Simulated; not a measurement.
Input:
A basis named .json is the Basis Set Exchange file of that set.

Input:
```yaml
crystal:
  periodic: [false, false, false]
  atoms:
    - {symbol: Se, position_ang: [0.18675409, -0.10892670, 0.29877259]}
    - {symbol: F, position_ang: [0.34359092, 1.28005317, -0.63785983]}
    - {symbol: F, position_ang: [-0.95744674, -0.92329429, -0.62791672]}
    - {symbol: H, position_ang: [-0.82493681, 0.49267803, 1.23372097]}
basis:
  gaussian:
    orbitals: cc-pVTZ
    fitting: {mean_field: def2-universal-jkfit, correlation: cc-pVTZ-RIFIT.json}
total_charge: 1
magnetization: {spin_polarized: false}
correlation: {method: mp2, electrons: outside_noble_gas}
```

### Question
Which total energy does the run end on?

### Answer
-2599.71300 Eh (RI-MP2/cc-pVTZ). The basis has 117 functions.

It need not be the lowest isomer of its formula.
